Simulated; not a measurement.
`N[SiH](Br)CF` and `N[SiH](F)Br` differ in one atom or group.

PBE0-D4/def2-TZVP geometries, multiplicity 1. Each molecule was computed in one conformer, which needn't be the lowest.

Scalar relativity is left out up to krypton.

```
                                          property  `N[SiH](Br)CF`
size of the dipole moment (ωB97M-V/def2-TZVPP) / D            1.92
                HOMO energy (PBE0/def2-TZVPP) / eV           -7.92
               LUMO energy (B3LYP/def2-TZVPP) / eV           -0.17
               HOMO energy (B3LYP/def2-TZVPP) / eV           -7.67
                LUMO energy (PBE0/def2-TZVPP) / eV            0.10
           HOMO–LUMO gap (ωB97M-V/def2-TZVPP) / eV           11.97
```

(1) Give the same properties after the change, and the shifts. (Estimate.)

## Answers

(1) Computed: 
| property | `N[SiH](F)Br` | shift |
| --- | --- | --- |
| size of the dipole moment (ωB97M-V/def2-TZVPP) / D | 2.53 | 0.61 |
| HOMO energy (PBE0/def2-TZVPP) / eV | -8.23 | -0.31 |
| LUMO energy (B3LYP/def2-TZVPP) / eV | 0.27 | 0.44 |
| HOMO energy (B3LYP/def2-TZVPP) / eV | -7.96 | -0.29 |
| LUMO energy (PBE0/def2-TZVPP) / eV | 0.58 | 0.48 |
| HOMO–LUMO gap (ωB97M-V/def2-TZVPP) / eV | 12.62 | 0.65 |

With PBE0 the HOMO falls by 0.31 eV and the LUMO rises by 0.48 eV, so the gap widens by about 0.79 eV. PBE moves the HOMO by -0.25 eV and ωB97M-V by -0.35 eV. Dipoles are sizes alone; their direction can turn.

B3LYP here is the variant with VWN-RPA as its local correlation; programs differ in this.

Spin–orbit coupling is left out; it splits and shifts lone-pair levels of the heavy atoms by tenths of an eV.

Positive LUMOs are unbound, so they and the gaps depend on the basis.

Wall-clock times of runs on species here (7 to 10 atoms): PBE0-D4/def2-TZVPP single point (2 runs), 3.2 to 3.3 s each on 2 to 4 threads; B97M-V/def2-TZVPP single point, 6.5 s on 2 threads; wB97M-V/def2-TZVPP single point (2 runs), 9.1 to 12 s each on 2 to 4 threads; PBE0-D4/def2-TZVP relaxation (2 runs), 30 to 77 s each on 2 to 4 threads; PBE0-D4/def2-TZVP vibrational analysis, 1.9 min on 2 threads. They ran on AMD EPYC 7R13 or Arm Neoverse V2. The hosts were shared with other jobs. The program was a development build.
